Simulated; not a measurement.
All-electron atom: the mercury ion Hg+ in [Xe] 4f14 5d10 6s1 (the NIST ground configuration).

All-electron calculation, scalar-relativistic Kohn-Sham, r2SCAN, spin-polarised, spherical densities, finite nucleus; open shells are filled with parallel spins first (spin-orbit coupling, left out, can overturn this in heavy ions); meta-GGA in the generalised Kohn-Sham scheme; Fermi nuclear charge, rms radius 5.4648 fm. Program: a radial shooting solver on a logarithmic mesh with Libxc functionals.

Energy parts (hartree):
part                       energy
total                 -19619.8618
kinetic                22012.6283
electron-nucleus      -48842.3245
Hartree                 7580.5288
exchange-correlation    -370.6944

Orbitals (lengths in bohr, moments of r in powers of bohr; <r^-3> diverges for s and p1/2):
orbital  occ.  eigenvalue (hartree)      <r>  <r^-3>   <1/r>       <r^4>
1s up       1             -3059.338  0.01659       -   97.53   3.999e-07
1s down     1             -3059.337  0.01659       -   97.53   3.999e-07
2s up       1             -543.5616  0.06992       -   22.90  0.00005828
2s down     1             -543.5618  0.06992       -   22.90  0.00005828
2p up       3             -468.7689  0.06329   26790   20.28  0.00004767
2p down     3             -468.7690  0.06329   26790   20.28  0.00004767
3s up       1             -129.6566   0.1805       -   8.501    0.002095
3s down     1             -129.6562   0.1805       -   8.501    0.002095
3p up       3             -107.9516   0.1820    6173   7.729    0.002318
3p down     3             -107.9512   0.1820    6173   7.729    0.002318
3d up       5             -85.04436   0.1651   758.6   7.258    0.001786
3d down     5             -85.04420   0.1651   758.6   7.258    0.001786
4s up       1             -29.01031   0.3992       -   3.640     0.04657
4s down     1             -29.00944   0.3992       -   3.640     0.04656
4p up       3             -21.86367   0.4251    1491   3.285     0.06226
4p down     3             -21.86262   0.4251    1491   3.286     0.06225
4d up       5             -13.33300   0.4488   161.3   2.946     0.08560
4d down     5             -13.33177   0.4487   161.3   2.947     0.08559
4f up       7              -3.89420   0.4826   31.65   2.533      0.1603
4f down     7              -3.89295   0.4826   31.66   2.533      0.1602
5s up       1              -4.76098   0.9054       -   1.496       1.231
5s down     1              -4.76058   0.9053       -   1.496       1.227
5p up       3              -2.84477    1.043   255.8   1.273       2.302
5p down     3              -2.84404    1.041   256.1   1.274       2.264
5d up       5              -0.71143    1.476   15.60  0.8938       12.32
5d down     5              -0.69647    1.451   16.07  0.9065       11.28
6s up       1              -0.56611    2.481       -  0.5117       74.24
6s down     0              -0.50657    2.501       -  0.5105       79.32

The highest occupied level is 6s up at -15.405 eV. Summed over all electrons, <r^2> = 49.96 bohr^2, which gives a Langevin (diamagnetic) susceptibility term of -39.6 x 10^-6 cm^3/mol. The density falls to 0.001 e/bohr^3 at r = 3.87 bohr. The spin density at the nucleus is 195.8 e/bohr^3 (1s 0.9, 2s 0.5, 3s 0.2, 4s -0.1, 5s 1.9, 6s 192.4). For comparison, the ionisation energy in NIST's Atomic Spectra Database is 18.757 eV (measured). In exact Kohn-Sham theory the highest level is minus the ionisation energy, but local and semilocal functionals leave it too shallow, through self-interaction and a potential that decays too fast; potentials with the right tail come closer. The electron density at the nucleus is 2.499e+06 e/bohr^3 (large components only).

The run behind this took 0.31 s of wall time on one thread (processor not recorded).
